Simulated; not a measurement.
Problem. Neutral moscovium, configuration [Rn] 5f14 6d10 7s2 7p3 (a chosen configuration; the ground configuration is not known). Method: Dirac Kohn-Sham, XLYP, spin-unpolarised, spherical densities, point nucleus; open shells are shared between the two j in proportion to 2j + 1; computed with a radial shooting solver on a logarithmic mesh with Libxc functionals. Some entries of the table are withheld. Estimate them.

| orbital | occ. | eigenvalue (hartree) | <r> (bohr) | <1/r> (bohr^-1) |
|---|---|---|---|---|
| 1s1/2 | 2 | -7652.241 | 0.009181 | 209.5 |
| 2s1/2 | 2 | -1577.410 | 0.03775 | 56.60 |
| 2p1/2 | 2 | -1527.324 | 0.02917 | 56.02 |
| 2p3/2 | 4 | -1058.269 | 0.04325 | 29.68 |
| 3s1/2 | 2 | -424.9773 | 0.1009 | 19.40 |
| 3p1/2 | 2 | (1) | 0.09336 | 19.15 |
| 3p3/2 | 4 | (2) | 0.1185 | 12.14 |
| 3d3/2 | 4 | -259.8130 | (3) | 12.04 |
| 3d5/2 | 6 | -241.2376 | (4) | 11.09 |
| 4s1/2 | 2 | -123.1406 | 0.2169 | 8.135 |
| 4p1/2 | 2 | -112.9629 | 0.2129 | 7.965 |
| 4p3/2 | 4 | -80.15563 | 0.2584 | 5.595 |
| 4d3/2 | 4 | (5) | 0.2495 | 5.427 |
| 4d5/2 | 6 | (6) | 0.2612 | 5.089 |
| 4f5/2 | 6 | -41.94860 | 0.2402 | 4.879 |
| 4f7/2 | 8 | -40.44320 | 0.2456 | 4.754 |
| 5s1/2 | 2 | -32.95210 | (7) | 3.736 |
| 5p1/2 | 2 | -28.45662 | 0.4346 | 3.599 |
| 5p3/2 | 4 | -18.87623 | 0.5225 | 2.685 |
| 5d3/2 | 4 | -12.76458 | 0.5491 | 2.486 |
| 5d5/2 | 6 | -11.45163 | 0.5742 | 2.346 |
| 6s1/2 | 2 | -6.49823 | 0.8592 | 1.677 |
| 6p1/2 | 2 | -4.84392 | (8) | 1.553 |
| 5f5/2 | 6 | -4.17974 | 0.6506 | 1.996 |
| 5f7/2 | 8 | -3.88855 | 0.6659 | 1.943 |
| 6p3/2 | 4 | -2.70922 | (9) | 1.164 |
| 6d3/2 | 4 | -0.87906 | 1.422 | 0.9174 |
| 6d5/2 | 6 | -0.69850 | 1.525 | 0.8501 |
| 7s1/2 | 2 | -0.67410 | 2.052 | 0.6374 |
| 7p1/2 | 1 | -0.31045 | 2.507 | 0.5158 |
| 7p3/2 | 2 | -0.11928 | 3.671 | 0.3436 |

Solution. 
(1) 3p1/2 eigenvalue (hartree): -403.2346
(2) 3p3/2 eigenvalue (hartree): -289.1284
(3) 3d3/2 <r> (bohr): 0.1008
(4) 3d5/2 <r> (bohr): 0.1075
(5) 4d3/2 eigenvalue (hartree): -65.80902
(6) 4d5/2 eigenvalue (hartree): -60.73688
(7) 5s1/2 <r> (bohr): 0.4274
(8) 6p1/2 <r> (bohr): 0.9132
(9) 6p3/2 <r> (bohr): 1.137

Cost: the calculation behind this needed 0.31 s of wall time on one thread (processor not recorded).
